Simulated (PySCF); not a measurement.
**`FC(F)=C(F)[C@@H]1C[C@H]2CC[C@H]21`: 4 charge schemes on one density**

Species: C8H9F3.
Structure used (PBE0-D3(BJ)/def2-SVP), in Å, numbered top down from 1:
```xyz
20
C8H9F3 angstrom
F      2.610    0.234    2.272
C      2.919   -0.130    1.047
F      4.213   -0.252    0.886
C      2.011   -0.343    0.095
F      2.449   -0.704   -1.119
C      0.547   -0.220    0.239
C     -0.290   -1.430   -0.265
C     -1.159   -0.479   -1.093
C     -2.251    0.282   -0.303
C     -1.326    1.520   -0.202
C     -0.178    0.693   -0.794
H      0.324    0.068    1.277
H     -0.791   -2.039    0.504
H      0.317   -2.090   -0.901
H     -1.424   -0.787   -2.114
H     -2.506   -0.186    0.661
H     -3.188    0.450   -0.852
H     -1.159    1.952    0.797
H     -1.643    2.331   -0.875
H      0.471    1.145   -1.557
```

Density: PBE0/pcSseg-1 (PySCF); schemes: Mulliken, IAO, Hirshfeld and ESP-fitted. Geometry: PBE0-D3(BJ)/def2-SVP, one conformer, isolated molecule.

Q: Which atoms carry the lowest charge in the Mulliken, IAO, Hirshfeld and ESP-fitted schemes?

A: The schemes don't all agree: Mulliken C6 (-0.322); IAO F5 and C9 (-0.267); Hirshfeld F5 (-0.074); ESP-fitted C7 (-0.492).

Q: At which atom do the 4 schemes differ most?

A: At C6: from -0.322 (Mulliken) to +0.174 e (ESP-fitted), 0.496 e apart.

Q: For which atoms does the sign change between the 4 schemes (beyond +0.03 e in one, beyond −0.03 e in another)?

A: C4, C6 and C8. Atomic charges aren't observables, and each scheme defines them in its own way.

Q: Tabulate the Mulliken, IAO, Hirshfeld and ESP-fitted charges.

A: In e:

| atom | environment | Mulliken | IAO | Hirshfeld | ESP-fitted |
| --- | --- | --- | --- | --- | --- |
| F1 | vinyl fluorine | -0.236 | -0.243 | -0.061 | -0.168 |
| C2 | =CF2 carbon | +0.558 | +0.495 | +0.136 | +0.386 |
| F3 | vinyl fluorine | -0.232 | -0.233 | -0.066 | -0.132 |
| C4 | vinylic C–F carbon | +0.189 | +0.185 | +0.036 | -0.163 |
| F5 | vinyl fluorine | -0.272 | -0.267 | -0.074 | -0.106 |
| C6 | allylic carbon | -0.322 | -0.140 | -0.039 | +0.174 |
| C7 | four-membered-ring carbon | -0.041 | -0.262 | -0.073 | -0.492 |
| C8 | sp3 carbon at a ring junction | -0.263 | -0.115 | -0.028 | +0.167 |
| C9 | four-membered-ring carbon | -0.165 | -0.267 | -0.069 | -0.203 |
| C10 | four-membered-ring carbon | -0.119 | -0.263 | -0.071 | -0.106 |
| C11 | sp3 carbon at a ring junction | -0.193 | -0.115 | -0.029 | -0.216 |
| H12 | methine hydrogen | +0.133 | +0.150 | +0.040 | +0.105 |
| H13 | methylene hydrogen | +0.124 | +0.131 | +0.037 | +0.140 |
| H14 | methylene hydrogen | +0.131 | +0.145 | +0.037 | +0.177 |
| H15 | methine hydrogen | +0.108 | +0.130 | +0.037 | +0.036 |
| H16 | methylene hydrogen | +0.116 | +0.129 | +0.036 | +0.087 |
| H17 | methylene hydrogen | +0.129 | +0.139 | +0.040 | +0.071 |
| H18 | methylene hydrogen | +0.119 | +0.127 | +0.035 | +0.044 |
| H19 | methylene hydrogen | +0.125 | +0.140 | +0.042 | +0.084 |
| H20 | methine hydrogen | +0.111 | +0.133 | +0.034 | +0.117 |

Mean size of the charges over all atoms: IAO 0.190 e, Mulliken 0.184 e, ESP-fitted 0.159 e, Hirshfeld 0.051 e. Each set sums to the total charge, 0, to within 0.001 e. The Hirshfeld scheme weights the molecular density at each point by an atom's share of the summed free-atom densities.

Q: How many electrons does the Hirshfeld scheme count on C8?

A: Z − q = 6 − (-0.028) = 6.028.

Q: Sum the charges by element.

A: 
| element | atoms | Mulliken | IAO | Hirshfeld | ESP-fitted |
| --- | --- | --- | --- | --- | --- |
| F | 3 | -0.740 | -0.743 | -0.201 | -0.406 |
| C | 8 | -0.357 | -0.481 | -0.138 | -0.454 |
| H | 9 | +1.097 | +1.224 | +0.338 | +0.860 |

Cost: the PBE0/pcSseg-1 NMR shielding run behind this (20 atoms in its input) took 38 s of wall time on 2 threads of Intel Xeon, with a peak memory of 1.9 GiB. The host was shared with other jobs.
